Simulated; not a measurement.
Species: Fm V. Configuration: [Rn] 5f10 (the NIST ground configuration).

Calculated with a radial shooting solver on a logarithmic mesh with Libxc functionals: scalar-relativistic Kohn-Sham, PBE, spin-unpolarised, spherical densities, finite nucleus; Fermi nuclear charge, rms radius 5.89 fm (estimated from 0.836 A^(1/3) + 0.57 fm).

Energy parts (eV):
part                       energy
total                  -943947.77
kinetic                1153327.67
electron-nucleus      -2424942.87
Hartree                 342596.97
exchange-correlation    -14929.55

Orbitals (lengths in bohr, moments of r in powers of bohr):
[
 {"orbital": "1s", "occ.": "2", "eigenvalue (eV)": "-142608.1", "<r^2>": "0.0002050"},
 {"orbital": "2s", "occ.": "2", "eigenvalue (eV)": "-27597.31", "<r^2>": "0.003027"},
 {"orbital": "2p", "occ.": "6", "eigenvalue (eV)": "-22195.28", "<r^2>": "0.002844"},
 {"orbital": "3s", "occ.": "2", "eigenvalue (eV)": "-7184.993", "<r^2>": "0.01943"},
 {"orbital": "3p", "occ.": "6", "eigenvalue (eV)": "-5713.422", "<r^2>": "0.02161"},
 {"orbital": "3d", "occ.": "10", "eigenvalue (eV)": "-4596.367", "<r^2>": "0.01814"},
 {"orbital": "4s", "occ.": "2", "eigenvalue (eV)": "-1951.328", "<r^2>": "0.08807"},
 {"orbital": "4p", "occ.": "6", "eigenvalue (eV)": "-1472.238", "<r^2>": "0.1054"},
 {"orbital": "4d", "occ.": "10", "eigenvalue (eV)": "-1046.613", "<r^2>": "0.1139"},
 {"orbital": "4f", "occ.": "14", "eigenvalue (eV)": "-616.2309", "<r^2>": "0.1077"},
 {"orbital": "5s", "occ.": "2", "eigenvalue (eV)": "-485.2210", "<r^2>": "0.3586"},
 {"orbital": "5p", "occ.": "6", "eigenvalue (eV)": "-331.3876", "<r^2>": "0.4628"},
 {"orbital": "5d", "occ.": "10", "eigenvalue (eV)": "-185.2930", "<r^2>": "0.6208"},
 {"orbital": "6s", "occ.": "2", "eigenvalue (eV)": "-105.1349", "<r^2>": "1.666"},
 {"orbital": "6p", "occ.": "6", "eigenvalue (eV)": "-67.5774", "<r^2>": "2.532"},
 {"orbital": "5f", "occ.": "10", "eigenvalue (eV)": "-51.5573", "<r^2>": "1.247"}
]

The highest occupied level is 5f at -51.557 eV. Summed over all electrons, <r^2> = 44.52 bohr^2, which gives a Langevin (diamagnetic) susceptibility term of -35.3 x 10^-6 cm^3/mol. For comparison, the ionisation energy in NIST's Atomic Spectra Database is 55 eV (theoretical). In exact Kohn-Sham theory the highest level is minus the ionisation energy, but local and semilocal functionals leave it too shallow, through self-interaction and a potential that decays too fast; potentials with the right tail come closer.

Beside tabulated values, note that spin-unpolarised runs miss the spin-polarisation part of the exchange energy of open shells, and scalar-relativistic runs lack spin-orbit coupling.

Run time: the run behind this took 0.22 s on one thread (processor not recorded).
